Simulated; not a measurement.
Consider the cleavage of the Si–Si bond: `O[Si](O)(F)[SiH2]F` + `OC(O)F` → `OC(F)O[SiH2]F` + `O[SiH](O)F`.

Computed with an electronic-structure code on PBE0-D4/def2-TZVP structures; ΔE is electronic, products minus reactants. CBS: MP2 limit from def2 TZ/QZ plus the TZ coupled-cluster correction, frozen cores. This one scheme is used for every species. Functionals use def2-TZVPP. B3LYP here is the variant with VWN-RPA as its local correlation; programs differ in this. Each species was taken in one conformer, which may not be the lowest.

```
         level  ΔE (kJ/mol)  difference from CCSD(T)/CBS
        PBE-D4       -106.4                         27.4
     r2SCAN-D4       -128.7                          5.1
      B3LYP-D4       -128.2                          5.6
        B2PLYP       -136.9                         -3.1
           PBE       -107.6                         26.2
        r2SCAN       -129.0                          4.8
          PBE0       -116.1                         17.7
         B3LYP       -130.4                          3.4
MP2/def2-QZVPP       -143.1                         -9.3
 MP2/CBS(def2)       -141.8                         -8.0
   CCSD(T)/CBS       -133.8                            0
```

Largest T1 diagnostic among the species: 0.012.

From PBE to PBE0 (25 % exact exchange), in def2-TZVPP and without D4, ΔE moves by −8.4 kJ/mol. In def2-TZVPP, CCSD(T) changes the Hartree–Fock value by +17.0 kJ/mol (the triples alone add +2.0 kJ/mol) and MP2 changes it by +9.0 kJ/mol.

CCSD(T)/CBS has its own doubt, a few kJ/mol and more with outer-core shells, so smaller differences from it don't rank the levels.

Wall-clock times of runs on species here (7 to 10 atoms): PBE-D4/def2-TZVPP single point (4 runs), 1.6 to 4.5 s each on 2 to 4 threads; CCSD(T)/def2-TZVPP single point (4 runs), 2.9 s to 6.1 min each on 2 to 4 threads, plus one NVIDIA H100 GPU for one of the runs. They ran on various AMD EPYC, Arm Neoverse and Intel Xeon processors (where recorded). Some hosts and some GPUs were shared, and the program was a development build.
